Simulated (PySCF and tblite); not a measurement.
Results of a calculation; reference values are marked as such.
5 regioisomers of C8H3FN2:

```
isomer                                                                SMILES
     A    [N:1]#[C:2][c:3]1[cH:4][cH:5][c:6]([F:7])[cH:8][c:9]1[C:10]#[N:11]
     B    [N:1]#[C:2][c:3]1[cH:4][cH:5][cH:6][c:7]([C:8]#[N:9])[c:10]1[F:11]
     C  [N:1]#[C:2][c:3]1[cH:4][cH:5][c:6]([F:7])[c:8]([C:9]#[N:10])[cH:11]1
     D  [N:1]#[C:2][c:3]1[cH:4][cH:5][c:6]([C:7]#[N:8])[c:9]([F:10])[cH:11]1
     E    [N:1]#[C:2][c:3]1[cH:4][cH:5][cH:6][c:7]([F:8])[c:9]1[C:10]#[N:11]
```

Protocol: conformer search, at most 6 conformers an isomer, GFN2-xTB geometries, energies PBE0/6-31G* (D3(BJ) added where defined), weights at 298.15 K with GFN2-xTB thermal terms. Programs: PySCF with density fitting and tblite.

Equilibrium rotational constants and dipole components of each isomer's leading conformer, in random order:

```tsv
set	A (MHz)	B (MHz)	C (MHz)	abs μa	abs μb	abs μc (D)
P	1551	1169	666	4.93	5.07	0.00
Q	2128	779	570	0.24	3.76	0.00
R	2035	911	629	0.00	5.27	0.00
S	2912	688	556	0.72	0.96	0.00
T	1964	865	601	5.62	1.94	0.00
```

Question: Match sets and isomers.

Answer: P is E (Cs), Q is C (Cs), R is B (C2v), S is D (Cs), T is A (Cs).

The whole study took 4.2 min on 1 thread of Arm Neoverse N1, on a host shared with other jobs (rough), peak memory 0.94 GiB, launched as `OMP_NUM_THREADS=1 python ens_run.py task.json out`.
